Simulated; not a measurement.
Born–Oppenheimer molecular dynamics of FGe$_{2}$H$_{5}$ (8 atoms, charge 0, multiplicity 1). It starts at the highest image of a converged band, a first-order saddle point between two minima.

Computed with an electronic-structure code, RKS B3LYP/def2-SVP.

- ensemble: NVE (velocity Verlet)
- time step: 0.5 fs
- steps asked: 200
- starting velocities drawn for: 300 K
- seed: 6579

Frames 1 fs apart, positions in Å, forces in eV/Å.

Velocities at 80 fs (Å/ps):

```
Ge 2.20 -6.33 4.28
H 1.67 -18.01 12.21
H 13.02 -19.63 -20.65
Ge -1.06 5.65 -4.00
H -32.82 -4.92 -25.66
H -18.12 -25.75 4.40
H -0.68 22.99 0.81
F -2.40 5.01 0.47
```

```xyz
8
Properties=species:S:1:pos:R:3:forces:R:3 time_fs=80 energy_less_start_eV=-0.469 T=904
Ge -0.382 -0.344 0.639 0.30 -0.50 0.64
H 1.183 -0.070 0.869 0.09 -0.01 0.11
H 0.237 1.021 -0.686 0.43 -0.03 0.18
Ge -0.942 2.006 -0.801 -0.98 0.24 -1.88
H -2.277 1.278 -1.033 -0.01 0.04 0.06
H -1.059 2.977 0.321 0.15 0.48 0.69
H -0.660 2.678 -2.188 0.14 0.04 0.40
F -0.138 -1.498 -0.677 -0.13 -0.24 -0.21
8
Properties=species:S:1:pos:R:3:forces:R:3 time_fs=81 energy_less_start_eV=-0.465 T=899
Ge -0.380 -0.351 0.643 0.25 -0.36 0.67
H 1.185 -0.087 0.882 0.11 0.00 0.10
H 0.251 1.001 -0.706 0.11 0.23 0.17
Ge -0.943 2.011 -0.805 -1.12 -0.39 -2.06
H -2.309 1.274 -1.058 0.47 0.26 0.14
H -1.076 2.953 0.329 0.15 0.59 0.83
H -0.660 2.701 -2.185 0.14 0.02 0.44
F -0.141 -1.493 -0.676 -0.11 -0.35 -0.29
8
Properties=species:S:1:pos:R:3:forces:R:3 time_fs=82 energy_less_start_eV=-0.448 T=878
Ge -0.378 -0.357 0.647 0.21 -0.22 0.70
H 1.188 -0.105 0.896 0.11 0.01 0.09
H 0.267 0.984 -0.724 -0.17 0.46 0.18
Ge -0.944 2.017 -0.809 -1.19 -0.80 -2.03
H -2.337 1.272 -1.082 0.83 0.43 0.21
H -1.092 2.936 0.344 0.17 0.56 0.80
H -0.659 2.725 -2.178 0.15 0.02 0.43
F -0.143 -1.488 -0.676 -0.09 -0.45 -0.37
8
Properties=species:S:1:pos:R:3:forces:R:3 time_fs=83 energy_less_start_eV=-0.434 T=861
Ge -0.376 -0.363 0.652 0.19 -0.10 0.73
H 1.192 -0.123 0.910 0.09 0.01 0.08
H 0.281 0.971 -0.741 -0.40 0.63 0.20
Ge -0.946 2.022 -0.814 -1.21 -0.97 -1.79
H -2.357 1.274 -1.104 1.05 0.52 0.26
H -1.106 2.923 0.368 0.20 0.40 0.60
H -0.656 2.748 -2.167 0.15 0.05 0.39
F -0.146 -1.483 -0.676 -0.07 -0.55 -0.45
8
Properties=species:S:1:pos:R:3:forces:R:3 time_fs=84 energy_less_start_eV=-0.432 T=857
Ge -0.373 -0.370 0.656 0.18 0.01 0.76
H 1.198 -0.141 0.926 0.06 0.02 0.06
H 0.292 0.964 -0.755 -0.55 0.74 0.21
Ge -0.947 2.028 -0.819 -1.20 -0.97 -1.39
H -2.367 1.281 -1.123 1.15 0.55 0.28
H -1.119 2.914 0.397 0.24 0.18 0.29
H -0.652 2.772 -2.152 0.17 0.10 0.30
F -0.148 -1.479 -0.676 -0.05 -0.62 -0.52
8
Properties=species:S:1:pos:R:3:forces:R:3 time_fs=85 energy_less_start_eV=-0.443 T=872
Ge -0.371 -0.376 0.661 0.19 0.10 0.80
H 1.203 -0.159 0.942 0.02 0.02 0.04
H 0.297 0.964 -0.768 -0.64 0.78 0.23
Ge -0.949 2.033 -0.824 -1.14 -0.84 -0.91
H -2.366 1.293 -1.140 1.13 0.51 0.29
H -1.129 2.907 0.428 0.28 -0.05 -0.06
H -0.646 2.798 -2.135 0.19 0.16 0.20
F -0.151 -1.475 -0.677 -0.03 -0.69 -0.59
8
Properties=species:S:1:pos:R:3:forces:R:3 time_fs=86 energy_less_start_eV=-0.469 T=905
Ge -0.369 -0.383 0.666 0.19 0.17 0.84
H 1.209 -0.176 0.958 -0.02 0.02 0.01
H 0.296 0.972 -0.778 -0.65 0.76 0.24
Ge -0.951 2.038 -0.829 -1.01 -0.62 -0.44
H -2.354 1.310 -1.154 0.98 0.41 0.26
H -1.136 2.900 0.460 0.32 -0.24 -0.37
H -0.638 2.824 -2.115 0.20 0.23 0.09
F -0.153 -1.472 -0.677 -0.01 -0.73 -0.64
8
Properties=species:S:1:pos:R:3:forces:R:3 time_fs=87 energy_less_start_eV=-0.504 T=950
Ge -0.366 -0.389 0.671 0.20 0.22 0.88
H 1.214 -0.194 0.974 -0.07 0.02 -0.01
H 0.289 0.986 -0.786 -0.60 0.67 0.25
Ge -0.953 2.043 -0.834 -0.80 -0.32 -0.02
H -2.333 1.331 -1.166 0.71 0.25 0.20
H -1.141 2.890 0.487 0.34 -0.37 -0.62
H -0.628 2.853 -2.095 0.21 0.29 0.00
F -0.156 -1.468 -0.678 0.01 -0.75 -0.68
8
Properties=species:S:1:pos:R:3:forces:R:3 time_fs=88 energy_less_start_eV=-0.540 T=997
Ge -0.364 -0.396 0.676 0.19 0.24 0.91
H 1.219 -0.211 0.990 -0.10 0.02 -0.04
H 0.276 1.007 -0.791 -0.47 0.51 0.25
Ge -0.955 2.048 -0.840 -0.50 0.07 0.31
H -2.305 1.355 -1.176 0.30 0.03 0.10
H -1.142 2.877 0.509 0.34 -0.44 -0.78
H -0.617 2.885 -2.074 0.21 0.33 -0.05
F -0.159 -1.465 -0.680 0.03 -0.75 -0.70
8
Properties=species:S:1:pos:R:3:forces:R:3 time_fs=89 energy_less_start_eV=-0.565 T=1029
Ge -0.361 -0.402 0.681 0.18 0.25 0.92
H 1.223 -0.228 1.006 -0.12 0.02 -0.06
H 0.259 1.033 -0.794 -0.26 0.29 0.24
Ge -0.957 2.053 -0.845 -0.13 0.54 0.54
H -2.275 1.378 -1.185 -0.22 -0.25 -0.03
H -1.140 2.860 0.523 0.32 -0.44 -0.84
H -0.603 2.920 -2.054 0.18 0.32 -0.05
F -0.161 -1.463 -0.681 0.05 -0.74 -0.71
8
Properties=species:S:1:pos:R:3:forces:R:3 time_fs=90 energy_less_start_eV=-0.572 T=1038
Ge -0.359 -0.408 0.686 0.16 0.24 0.92
H 1.226 -0.244 1.022 -0.13 0.02 -0.08
H 0.239 1.062 -0.795 0.02 0.01 0.23
Ge -0.960 2.058 -0.850 0.23 1.07 0.64
H -2.246 1.399 -1.194 -0.77 -0.53 -0.20
H -1.135 2.838 0.530 0.27 -0.38 -0.81
H -0.588 2.958 -2.035 0.14 0.28 -0.01
F -0.164 -1.461 -0.684 0.07 -0.71 -0.70
8
Properties=species:S:1:pos:R:3:forces:R:3 time_fs=91 energy_less_start_eV=-0.564 T=1028
Ge -0.356 -0.415 0.692 0.13 0.23 0.90
H 1.227 -0.261 1.036 -0.13 0.02 -0.10
H 0.220 1.090 -0.794 0.34 -0.31 0.21
Ge -0.962 2.063 -0.855 0.49 1.56 0.61
H -2.225 1.415 -1.204 -1.21 -0.75 -0.34
H -1.127 2.813 0.528 0.21 -0.26 -0.66
H -0.571 2.998 -2.015 0.08 0.18 0.06
F -0.167 -1.459 -0.686 0.09 -0.68 -0.68
```

Of the whole run (100 fs, mean temperature of the second half 701 K): The conserved energy stayed within 0.13 meV per atom of its start (net change 0.075 meV per atom), so the integration is sound. The kinetic energy rose, since the run started high on the potential surface and went downhill. It ends in pieces (FGeH + GeH4), so much of that is their flight and rotation, not heat. A run of 0.1 ps of so small a system gives no equilibrium averages. The orbitals stay closed-shell, which can raise the energy where a bond breaks towards radicals; this wasn't checked here.

Time of the run: 7.1 min on 2 threads of Arm Neoverse V2, with other jobs on the host, peak memory 0.24 GiB.
